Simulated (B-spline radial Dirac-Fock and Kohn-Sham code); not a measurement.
**Scattering functions of Ac⁶⁸⁺**

System: actinium as Ac⁶⁸⁺, configuration 1s2 2s2 2p6 3s2 3p6 3d3.

Model: Dirac-Fock orbitals of the configuration average with a finite nucleus. Program: a B-spline atomic structure program. f₀ is the Fourier transform of the spherical electron density, S the Waller-Hartree incoherent function, and s = sin θ/λ. The electron scattering factor follows from the Mott-Bethe formula f_e = 0.023934 Å⁻¹·(Z − f₀)/s².

```
s (Å⁻¹)      f₀       S  f_e (Å)
      0  21.000   0.000        –
   0.05  20.995   0.005  651.057
    0.1  20.978   0.022  162.803
   0.15  20.951   0.049   72.386
    0.2  20.913   0.086   40.740
   0.25  20.865   0.135   26.092
    0.3  20.805   0.193   18.135
   0.35  20.736   0.262   13.337
    0.4  20.656   0.341   10.223
   0.45  20.566   0.429    8.088
    0.5  20.466   0.527    6.561
    0.6  20.237   0.750    4.572
    0.7  19.972   1.007    3.372
    0.8  19.672   1.294    2.593
    0.9  19.340   1.608    2.058
      1  18.980   1.947    1.676
    1.1  18.593   2.305    1.393
    1.2  18.183   2.681    1.177
    1.4  17.307   3.469    0.875
    1.6  16.378   4.285    0.679
    1.8  15.420   5.107    0.544
      2  14.456   5.917    0.446
    2.5  12.154   7.813    0.294
      3  10.174   9.454    0.210
    3.5   8.610  10.827    0.157
      4   7.450  11.965    0.122
      5   6.010  13.710    0.079
      6   5.160  15.006    0.056
```

f₀ starts at the number of electrons, 21, and has fallen to half at s ≈ 2.92 Å⁻¹. The sum of ⟨r²⟩ over the electrons is 0.2956 bohr². For an ion f_e diverges as s goes to zero, because of the net charge.

Values without a named source are computed, but for edge energies of neutral atoms, which are taken from tables.
